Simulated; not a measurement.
Reactions of CH₆O₂Si, SMILES `OC[SiH2]O`.

Isolated molecules relaxed with PBE0-D4/def2-TZVP; ΔE leaves out vibrations. CBS: MP2 limit from def2 TZ/QZ plus the TZ coupled-cluster correction, frozen cores. This one scheme is used for every species. Functionals use def2-TZVPP. B3LYP here is the variant with VWN-RPA as its local correlation; programs differ in this. Open shells (•) are unrestricted, without spin–orbit coupling. For As outer-core shells are correlated without core-valence functions, which leaves a few kJ/mol of doubt a bond. Scalar relativity is left out up to krypton. One conformer a species, not always the lowest.

```json
{"reaction": "`OC[SiH2]O` → `C[SiH](O)O`", "HF/CBS(def2) (kcal/mol)": "-57.2", "CCSD/CBS(def2) (kcal/mol)": "-56.9", "PBE0-D4 (kcal/mol)": "-54.3", "B3LYP-D4 (kcal/mol)": "-54.8", "CCSD(T)/CBS(def2) (kcal/mol)": "-56.6"}
{"reaction": "`OC[SiH2]O` + `O=CO` → `O=CO[SiH2]CO` + H₂O", "HF/CBS(def2) (kcal/mol)": "1.0", "CCSD/CBS(def2) (kcal/mol)": "0.1", "PBE0-D4 (kcal/mol)": "1.8", "B3LYP-D4 (kcal/mol)": "1.3", "CCSD(T)/CBS(def2) (kcal/mol)": "0.0"}
{"reaction": "`OC[SiH2]O` + `O[SiH2]O` → `OCO[SiH2]O` + `O[SiH3]`", "HF/CBS(def2) (kcal/mol)": "3.5", "CCSD/CBS(def2) (kcal/mol)": "7.7", "PBE0-D4 (kcal/mol)": "7.4", "B3LYP-D4 (kcal/mol)": "6.5", "CCSD(T)/CBS(def2) (kcal/mol)": "7.8"}
{"reaction": "`OC[SiH2]O` + `[AsH3]` → `OC[AsH2]` + `O[SiH3]`", "HF/CBS(def2) (kcal/mol)": "5.1", "CCSD/CBS(def2) (kcal/mol)": "5.9", "PBE0-D4 (kcal/mol)": "6.5", "B3LYP-D4 (kcal/mol)": "6.0", "CCSD(T)/CBS(def2) (kcal/mol)": "5.8"}
{"reaction": "`OC[SiH2]O` + `S[SiH2]CCl` → `O[SiH2]S` + `OC[SiH2]CCl`", "HF/CBS(def2) (kcal/mol)": "-1.0", "CCSD/CBS(def2) (kcal/mol)": "-1.8", "PBE0-D4 (kcal/mol)": "-2.4", "B3LYP-D4 (kcal/mol)": "-2.5", "CCSD(T)/CBS(def2) (kcal/mol)": "-2.0"}
{"reaction": "`OC[SiH2]O` → `[CH2][SiH2]O`• + `[OH]`•", "HF/CBS(def2) (kcal/mol)": "49.1", "CCSD/CBS(def2) (kcal/mol)": "88.1", "PBE0-D4 (kcal/mol)": "89.4", "B3LYP-D4 (kcal/mol)": "87.3", "CCSD(T)/CBS(def2) (kcal/mol)": "91.6"}
{"reaction": "`OC[SiH2]O` + `O[SiH3]` → `OC[SiH2]O[SiH3]` + H₂O", "HF/CBS(def2) (kcal/mol)": "-7.0", "CCSD/CBS(def2) (kcal/mol)": "-6.9", "PBE0-D4 (kcal/mol)": "-5.5", "B3LYP-D4 (kcal/mol)": "-6.4", "CCSD(T)/CBS(def2) (kcal/mol)": "-6.7"}
{"reaction": "`OC[SiH2]O` → `OCO[SiH3]`", "HF/CBS(def2) (kcal/mol)": "4.6", "CCSD/CBS(def2) (kcal/mol)": "9.6", "PBE0-D4 (kcal/mol)": "9.3", "B3LYP-D4 (kcal/mol)": "8.5", "CCSD(T)/CBS(def2) (kcal/mol)": "9.8"}
{"reaction": "`OC[SiH2]O` → CH₃OH + `O[SiH]`", "HF/CBS(def2) (kcal/mol)": "37.3", "CCSD/CBS(def2) (kcal/mol)": "40.0", "PBE0-D4 (kcal/mol)": "42.7", "B3LYP-D4 (kcal/mol)": "39.0", "CCSD(T)/CBS(def2) (kcal/mol)": "40.5"}
{"reaction": "`OC[SiH2]O` → `[CH2]` (triplet) + `O[SiH2]O`", "HF/CBS(def2) (kcal/mol)": "23.0", "CCSD/CBS(def2) (kcal/mol)": "56.8", "PBE0-D4 (kcal/mol)": "61.8", "B3LYP-D4 (kcal/mol)": "59.8", "CCSD(T)/CBS(def2) (kcal/mol)": "59.8"}
```

Largest T1 diagnostic: 0.016, for `O=CO`.

Wall times of runs on species here (2 to 13 atoms): PBE0-D4/def2-TZVPP single point (20 runs), 0.2 to 4.7 s each; B3LYP-D4/def2-TZVPP single point (20 runs), 0.25 to 6.5 s each; PBE0-D4/def2-TZVP relaxation (20 runs), 0.8 to 49 s each; CCSD(T)/def2-TZVPP single point (20 runs), 0.3 s to 5.6 min each; PBE0-D4/def2-TZVP vibrational analysis (17 runs), 0.8 s to 2.7 min each. They ran on 2 to 4 threads of various AMD EPYC, Arm Neoverse and Intel Xeon processors (where recorded). Some hosts were shared, and the program was a development build.
